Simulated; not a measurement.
Species: Fm II. Configuration: [Rn] 5f12 7s1.

Calculated with a radial shooting solver on a logarithmic mesh with Libxc functionals: Dirac Kohn-Sham, exchange-only LDA, spin-unpolarised, spherical densities, finite nucleus; open shells are shared between the two j in proportion to 2j + 1; Fermi nuclear charge, rms radius 5.89 fm (estimated from 0.836 A^(1/3) + 0.57 fm).

Energy parts (eV):
| part | energy |
|---|---|
| total | -948404.96 |
| kinetic | 1220375.16 |
| electron-nucleus | -2503380.58 |
| Hartree | 349099.46 |
| exchange | -14499.00 |

Orbitals (lengths in bohr, moments of r in powers of bohr; r(90%) holds 90 % of the orbital's charge):
orbital     occ.  eigenvalue (eV)  r(90%)  small-component weight
1s1/2          2        -142039.3  0.0225                1.55e-01
2s1/2          2        -27412.42  0.0789                3.72e-02
2p1/2          2        -26560.66  0.0677                3.75e-02
2p3/2          4        -20720.73  0.0828                3.05e-02
3s1/2          2        -7100.730   0.192                1.29e-02
3p1/2          2        -6700.215   0.184                1.29e-02
3p3/2          4        -5325.690   0.212                1.08e-02
3d3/2          4        -4690.980   0.188                1.07e-02
3d5/2          6        -4426.630   0.196                1.03e-02
4s1/2          2        -1894.784   0.400                4.84e-03
4p1/2          2        -1707.565   0.401                4.75e-03
4p3/2          4        -1334.219   0.454                3.95e-03
4d3/2          4        -1037.233   0.456                3.73e-03
4d5/2          6        -970.9309   0.472                3.55e-03
4f5/2          6        -579.1549   0.464                3.21e-03
4f7/2          8        -560.7365   0.472                3.13e-03
5s1/2          2        -438.8696   0.800                1.69e-03
5p1/2          2        -361.1386   0.830                1.59e-03
5p3/2          4        -263.8350   0.947                1.28e-03
5d3/2          4        -149.8184    1.06                1.06e-03
5d5/2          6        -135.4440    1.10                9.94e-04
5f5/2    5.14286         -11.5251    1.79                5.20e-04
5f7/2    6.85714          -9.5671    1.88                4.88e-04
6s1/2          2         -65.1649    1.79                4.04e-04
6p1/2          2         -42.1102    2.03                3.21e-04
6p3/2          4         -27.4507    2.48                2.16e-04
6d3/2          0          -5.8730    4.78                6.50e-05
6d5/2          0          -5.2983    5.17                5.41e-05
7s1/2          1          -8.9307    5.14                4.60e-05
7p1/2          0          -5.4515    6.56                2.77e-05
7p3/2          0          -4.3700    7.69                2.09e-05

The highest occupied level is 7s1/2 at -8.931 eV. The electron density at the nucleus is 1.212e+07 e/bohr^3. For comparison, the ionisation energy in NIST's Atomic Spectra Database is 12.4 eV (semi-empirical). In exact Kohn-Sham theory the highest level is minus the ionisation energy, but local and semilocal functionals leave it too shallow, through self-interaction and a potential that decays too fast; potentials with the right tail come closer.

Beside tabulated values, note that spin-unpolarised runs miss the spin-polarisation part of the exchange energy of open shells.

Time and hardware: the calculation behind this took 0.21 s of wall time on one thread (processor not recorded).
